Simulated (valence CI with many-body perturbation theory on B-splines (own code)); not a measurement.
# Isoelectronic trend, 73 electrons, Ta to Fr14+

Calculated by relativistic CI+MBPT: five valence electrons over a frozen Dirac-Fock core [Xe] 4f14, radial functions for each j: 7 s, 7 p, 8 d, 6 f, 4 g, 1 h, with the one-electron correlation potential Σ1, the two-electron term Σ2, the three-electron term Σ3, Breit, model QED; selected CI, second order for the rest, scaled by the run's own slope (own B-spline code, finite nucleus). Basis and details of the method differ along the sequence, and some ions are missing.

Excitation energies in eV above the lowest level of each ion. Labels name the leading LS component, so a column can jump where levels mix; a blank means that no level of the computed list carries the label, and where several do, the lowest of them is shown. The ionisation energies from NIST are mostly theoretical or semi-empirical. By estimate, terms of the open shell hold to 2 to 4 % up to charges of about 25 and to about 1 % beyond; near the neutral end and where shells cross, configurations can be misplaced by 0.1 to 0.6 eV.

```
  Ion   Lowest level  IE (eV)  IE, NIST (eV)  5d⁵ ⁶S_5/2  5d⁵ ⁴D_3/2  5d⁵ ⁴P_1/2  5d⁵ ⁴G_9/2  5d⁵ ⁴D_7/2  5d⁵ ²I_11/2  5d⁵ ²F_7/2
   Ta  5d³6s² ⁴F_3/2   7.4696        7.54957                                                                                     
   W+   5d⁴6s ⁶D_1/2   15.606   16.37 ± 0.15      0.8028                               2.366                                     
 Re2+     5d⁵ ⁶S_5/2   27.189       27 ± 1.6           0                               2.331       2.621        3.311            
 Os3+     5d⁵ ⁶S_5/2   41.542       41 ± 1.7           0       2.613       2.897       2.755       3.260        3.848       4.108
 Ir4+     5d⁵ ⁶S_5/2   57.592       57 ± 1.9           0       2.942       3.338       3.113       3.749        4.345       4.584
 Pt5+     5d⁵ ⁶S_5/2   75.185         75 ± 2           0       3.212       3.712       3.444       4.201        4.838       5.010
 Au6+     5d⁵ ⁶S_5/2    94.23         94 ± 2           0       3.462       4.068       3.767       4.646        5.350       5.432
 Hg7+     5d⁵ ⁶S_5/2   114.67    113.9 ± 2.1           0       3.715       4.429       4.098       5.094        5.902       5.886
 Tl8+     5d⁵ ⁶S_5/2   136.45      135 ± 2.2           0       3.986       4.812       4.446       5.546        6.509       9.513
 Pb9+     5d⁵ ⁶S_5/2   159.55      158 ± 2.2           0       4.287       5.227       4.823       6.007        7.182       10.42
Bi10+     5d⁵ ⁶S_5/2   183.95      183 ± 2.4           0       4.629       5.684       5.237       7.699        7.934       6.488
At12+     5d⁵ ⁶S_5/2   236.55        236 ± 3           0       5.455       6.745       6.195       9.386        9.693       7.546
Rn13+     5d⁵ ⁶S_5/2   264.73        264 ± 3           0       5.943       7.353       6.745       10.38        10.71       8.137
Fr14+     5d⁵ ⁴P_5/2   294.12        293 ± 3       4.047       6.484       8.012       7.343       11.46        11.82       8.774
```

(1) Does the computed ground configuration or its J change in this range?

Shares of the ionisation energy in eV, for some of the ions:

```json
{"Ion": "Ta", "Σ1": "0.593", "Σ2": "-0.295", "Σ3": "-0.0234", "Breit": "-0.00488", "QED": "-0.00706"}
{"Ion": "Re2+", "Σ1": "0.899", "Σ2": "0.635", "Σ3": "-0.0164", "Breit": "0.0295", "QED": "0.00163"}
{"Ion": "Ir4+", "Σ1": "1.17", "Σ2": "0.984", "Σ3": "-0.0259", "Breit": "0.0401", "QED": "0.00290"}
{"Ion": "Au6+", "Σ1": "1.35", "Σ2": "1.21", "Σ3": "-0.0262", "Breit": "0.0441", "QED": "0.00435"}
{"Ion": "Tl8+", "Σ1": "1.49", "Σ2": "1.39", "Σ3": "-0.0179", "Breit": "0.0396", "QED": "0.00642"}
{"Ion": "Bi10+", "Σ1": "1.60", "Σ2": "1.53", "Σ3": "-0.00298", "Breit": "0.0236", "QED": "0.00946"}
{"Ion": "Rn13+", "Σ1": "1.75", "Σ2": "1.71", "Σ3": "0.0234", "Breit": "-0.00887", "QED": "0.0147"}
```

## Answers

(1) Yes, from 5d³6s² ⁴F_3/2 in Ta to 5d⁴6s ⁶D_1/2 in W+; from 5d⁴6s ⁶D_1/2 in W+ to 5d⁵ ⁶S_5/2 in Re2+.

Time and hardware: 14 timed runs behind this needed 8.2 to 25 min of wall time each (median 11 min), on one thread of various Arm Neoverse and Intel Xeon processors. The hosts were shared with other jobs.
